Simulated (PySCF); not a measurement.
Zr(C5H4CHO)Cl3, C6H5Cl3OZr (singlet state).
Bonds: Zr1–C2, Zr1–C5, Zr1–C6, Zr1–C7, Zr1–C8, Zr1–Cl14, Zr1–Cl15, Zr1–Cl16, C2–C3, C2–C5, C2–C8, C3–O4, C5–C6, C6–C7, C7–C8. Hydrogens: H9 on C3; H10 on C5; H11 on C6; H12 on C7; H13 on C8.

The calculation used PBE0-D3(BJ)/def2-SVP geometry optimisation, gas phase, def2 core potentials past Kr in PySCF.

Task: List the bond lengths, angles and torsions at this level.

Result: 
```json
{"bond": "Zr1–C2", "length (bohr)": "4.710"}
{"bond": "Zr1–C5, Zr1–C8", "length (bohr)": "4.740"}
{"bond": "Zr1–C6, Zr1–C7", "length (bohr)": "4.740"}
{"bond": "Zr1–Cl14, Zr1–Cl15, Zr1–Cl16", "length (bohr)": "4.434"}
{"bond": "C2–C3", "length (bohr)": "2.790"}
{"bond": "C2–C5, C2–C8", "length (bohr)": "2.692"}
{"bond": "C3–O4", "length (bohr)": "2.274"}
{"bond": "C3–H9", "length (bohr)": "2.112"}
{"bond": "C5–C6, C7–C8", "length (bohr)": "2.660"}
{"bond": "C5–H10, C8–H13", "length (bohr)": "2.059"}
{"bond": "C6–C7", "length (bohr)": "2.693"}
{"bond": "C6–H11, C7–H12", "length (bohr)": "2.059"}
```

Bonds in one row agree within 0.02 bohr and their mean is given. A selection of angles:
```json
{"angle": "C2–Zr1–C5", "degrees": "33.1"}
{"angle": "C2–Zr1–C6", "degrees": "54.4"}
{"angle": "C2–Zr1–C7", "degrees": "54.5"}
{"angle": "C2–Zr1–Cl14", "degrees": "140.8"}
{"angle": "C2–Zr1–Cl15", "degrees": "97.2"}
{"angle": "C5–Zr1–C6", "degrees": "32.6"}
{"angle": "C5–Zr1–C7", "degrees": "54.5"}
{"angle": "C5–Zr1–C8", "degrees": "54.7"}
{"angle": "C5–Zr1–Cl14", "degrees": "116.8"}
{"angle": "C5–Zr1–Cl15", "degrees": "130.2"}
{"angle": "C5–Zr1–Cl16", "degrees": "85.8"}
{"angle": "C6–Zr1–C7", "degrees": "33.0"}
{"angle": "C6–Zr1–Cl14", "degrees": "87.8"}
{"angle": "C6–Zr1–Cl15", "degrees": "137.6"}
{"angle": "C6–Zr1–Cl16", "degrees": "108.8"}
{"angle": "C7–Zr1–Cl14", "degrees": "88.6"}
{"angle": "C7–Zr1–Cl15", "degrees": "106.1"}
{"angle": "C7–Zr1–Cl16", "degrees": "139.7"}
{"angle": "C8–Zr1–Cl15", "degrees": "84.3"}
{"angle": "Cl14–Zr1–Cl15", "degrees": "106.6"}
{"angle": "Cl14–Zr1–Cl16", "degrees": "106.2"}
{"angle": "Zr1–C2–C3", "degrees": "119.0"}
{"angle": "Zr1–C2–C5", "degrees": "74.1"}
{"angle": "C3–C2–C5", "degrees": "125.4"}
{"angle": "C3–C2–C8", "degrees": "126.6"}
{"angle": "C5–C2–C8", "degrees": "108.0"}
{"angle": "C2–C3–O4", "degrees": "123.5"}
{"angle": "C2–C3–H9", "degrees": "114.8"}
{"angle": "O4–C3–H9", "degrees": "121.7"}
{"angle": "Zr1–C5–C2", "degrees": "72.8"}
{"angle": "Zr1–C5–C6", "degrees": "73.7"}
{"angle": "Zr1–C5–H10", "degrees": "118.4"}
{"angle": "C2–C5–C6", "degrees": "107.8"}
{"angle": "C2–C5–H10", "degrees": "124.7"}
{"angle": "C6–C5–H10", "degrees": "127.5"}
{"angle": "Zr1–C6–C5", "degrees": "73.7"}
{"angle": "Zr1–C6–C7", "degrees": "73.5"}
{"angle": "Zr1–C6–H11", "degrees": "118.1"}
{"angle": "C5–C6–C7", "degrees": "108.3"}
{"angle": "C5–C6–H11", "degrees": "126.2"}
{"angle": "C7–C6–H11", "degrees": "125.5"}
```

Dihedral angles: C5–Zr1–C2–C3 -122° (anticlinal); C2–Zr1–C6–C5 37° (synclinal); C2–Zr1–C7–C6 78° (synclinal); Zr1–C2–C3–O4 94° (anticlinal). The mirror-image conformer, all signs reversed, is as good.

The C–C distances run from 1.407 Å (C5–C6) to 1.477 Å (C2–C3), a spread of 0.070 Å. Zr1 (zirconium bonded to 5 C and 3 Cl) has angles from 32.6° to 140.8°. Of the pairs four or more bonds apart, O4···H10 is among the closest relative to their van der Waals radii: 2.85 Å, 105 % of the sum of Bondi's values.

Point group: C1 (no symmetry element, even within 0.4 Å). PBE0-D3(BJ)/def2-SVP frequencies: not computed here.

Timing: the PBE0-D3(BJ)/def2-SVP geometry optimisation behind this (16 atoms in its input) took 6.4 min (wall time) on one thread of Arm Neoverse V2, with a peak memory of 1.3 GiB. The host was shared, so the time is rough.
